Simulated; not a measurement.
The numbers below are computed, except where a source is named.
Cl2+, configuration [Ne] 3s2 3p3 (the NIST ground configuration). Level of theory: scalar-relativistic Kohn-Sham, BLYP, spin-polarised, spherical densities, finite nucleus; open shells are filled with parallel spins first; Fermi nuclear charge, rms radius 3.3654 fm (a radial shooting solver on a logarithmic mesh with Libxc functionals).

Normalised radial functions P(r) = r R(r), r in bohr:

r           2s up   2p up  2p down
0.003761   0.1381  0.0023   0.0023
0.00424    0.1542  0.0029   0.0029
0.004781   0.1721  0.0036   0.0036
0.00539    0.1918  0.0046   0.0046
0.006078   0.2135  0.0058   0.0058
0.006853   0.2373  0.0072   0.0072
0.007726   0.2632  0.0091   0.0091
0.008711   0.2914  0.0114   0.0114
0.009822   0.3219  0.0144   0.0143
0.01107    0.3546  0.0180   0.0180
0.01249    0.3895  0.0225   0.0225
0.01408    0.4264  0.0282   0.0282
0.01587    0.4649  0.0352   0.0352
0.0179     0.5047  0.0440   0.0439
0.02002    0.5424  0.0539   0.0539
0.02257    0.5827  0.0670   0.0669
0.02545    0.6217  0.0830   0.0829
0.02869    0.6582  0.1026   0.1025
0.03235    0.6904  0.1264   0.1262
0.03648    0.7164  0.1551   0.1549
0.04113    0.7338  0.1896   0.1894
0.04637    0.7398  0.2307   0.2305
0.05228    0.7316  0.2793   0.2790
0.05895    0.7060  0.3363   0.3359
0.06646    0.6597  0.4023   0.4019
0.07494    0.5898  0.4779   0.4774
0.08449    0.4935  0.5634   0.5628
0.09526    0.3693  0.6584   0.6577
0.1074     0.2164  0.7620   0.7612
0.1211     0.0360  0.8728   0.8718
0.1365    -0.1686  0.9879   0.9869
0.154     -0.3919  1.1040   1.1028
0.1736    -0.6257  1.2164   1.2151
0.1957    -0.8593  1.3196   1.3182
0.2207    -1.0800  1.4071   1.4059
0.2488    -1.2738  1.4724   1.4713
0.2805    -1.4270  1.5090   1.5083
0.3163    -1.5275  1.5119   1.5116
0.3566    -1.5671  1.4776   1.4779
0.4021    -1.5420  1.4056   1.4064
0.4533    -1.4550  1.2981   1.2994
0.5111    -1.3146  1.1606   1.1622
0.5763    -1.1348  1.0015   1.0030
0.6498    -0.9331  0.8310   0.8323
0.7326    -0.7281  0.6605   0.6612
0.826     -0.5370  0.5008   0.5007
0.9239    -0.3827  0.3694   0.3682
1.042     -0.2497  0.2524   0.2503
1.175     -0.1513  0.1618   0.1595
1.324     -0.0843  0.0965   0.0945
1.493     -0.0429  0.0531   0.0517
1.684     -0.0197  0.0267   0.0258
1.898     -0.0080  0.0121   0.0117
2.14      -0.0029  0.0049   0.0047
2.413     -0.0009  0.0018   0.0017
2.721     -0.0002  0.0005   0.0005
3.068     -0.0001  0.0001   0.0001
3.459     0.0000  0.0000   0.0000
3.9       0.0000  0.0000   0.0000
4.397     0.0000  0.0000   0.0000
4.957     0.0000  0.0000   0.0000
5.589     0.0000  0.0000   0.0000

2s up: eigenvalue -280.30 eV, 1 radial node at r = 0.124 bohr, <r> = 0.444 bohr, 90 % of the charge inside 0.695 bohr. 2p up: eigenvalue -219.64 eV, 0 radial nodes, <r> = 0.406 bohr, 90 % of the charge inside 0.675 bohr. 2p down: eigenvalue -218.86 eV, 0 radial nodes, <r> = 0.406 bohr, 90 % of the charge inside 0.675 bohr.

The calculation behind this took 0.19 s of wall time on one thread (processor not recorded).
